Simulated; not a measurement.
Reactions of CH₅GeNO (`C[O][Ge][NH2]`).

Program: an electronic-structure code. Geometries: PBE0-D4/def2-TZVP. ΔE: electronic, gas phase. CBS: MP2 limit from def2 TZ/QZ plus the TZ coupled-cluster correction, frozen cores. This one scheme is used for every species. Functionals use def2-TZVPP. For Br, Ge, Mg, Sc outer-core shells are correlated without core-valence functions, which leaves a few kJ/mol of doubt a bond. Scalar relativity is left out up to krypton. Each species was taken in one conformer, which may not be the lowest.

```csv
reaction,CCSD(T)/CBS(def2) (eV)
`C[O][Ge][NH2]` + `N[SiH]([SiH3])Br` → `[NH2][Ge][Br]` + `CO[SiH](N)[SiH3]`,?
`C[O][Ge][NH2]` + `CC` → `C[CH2][Ge][O]C` + NH₃,0.91
`C[O][Ge][NH2]` + `C[S][Mg][Cl]` → `C[O][Ge][S]C` + `[NH2][Mg][Cl]`,0.27
`C[O][Ge][NH2]` + CH₃SH → `C[S][Ge][NH2]` + CH₃OH,-0.12
`C[O][Ge][NH2]` + `COC1=N[SiH]1C` → `C[O][Ge][O]C` + `C[SiH]1N=C1N`,-0.31
`C[O][Ge][NH2]` + NH₃ → `[NH2][Ge][NH2]` + CH₃OH,0.33
`C[O][Ge][NH2]` + `NC(=O)[SiH2]Cl` → `CNC(=O)[SiH2]Cl` + `[NH2][Ge][OH]`,?
`C[O][Ge][NH2]` + `[NH2][Sc]([OH])[OH]` → `[NH2][Ge][NH2]` + `C[O][Sc]([OH])[OH]`,-0.46
`C[O][Ge][NH2]` + `C[O][Zn][Cl]` → `[NH2][Ge][Cl]` + `C[O][Zn][O]C`,?
`C[O][Ge][NH2]` + `CSB(C)Br` → `C[S][Ge][NH2]` + `COB(C)Br`,-0.67
```

(1) Fill in the missing values. (Estimate.)

Largest T1 diagnostic: 0.017, for `C[O][Zn][O]C`.

Results:

(1) The program gave: `C[O][Ge][NH2]` + `N[SiH]([SiH3])Br` → `[NH2][Ge][Br]` + `CO[SiH](N)[SiH3]`: -0.47 eV; `C[O][Ge][NH2]` + `NC(=O)[SiH2]Cl` → `CNC(=O)[SiH2]Cl` + `[NH2][Ge][OH]`: -0.33 eV; `C[O][Ge][NH2]` + `C[O][Zn][Cl]` → `[NH2][Ge][Cl]` + `C[O][Zn][O]C`: +0.66 eV.

Wall times of runs on species here (4 to 14 atoms): PBE0-D4/def2-TZVPP single point (27 runs), 0.35 to 7.5 s each on 2 to 4 threads, plus one NVIDIA H100 GPU for 3 of the runs; PBE0-D4/def2-TZVP vibrational analysis (20 runs), 7.5 s to 5.1 min each on 2 to 4 threads, plus one NVIDIA H100 GPU for one of the runs. They ran on various AMD EPYC, Arm Neoverse and Intel Xeon processors (where recorded). Some hosts and some GPUs were shared with other jobs. The program was a development build.
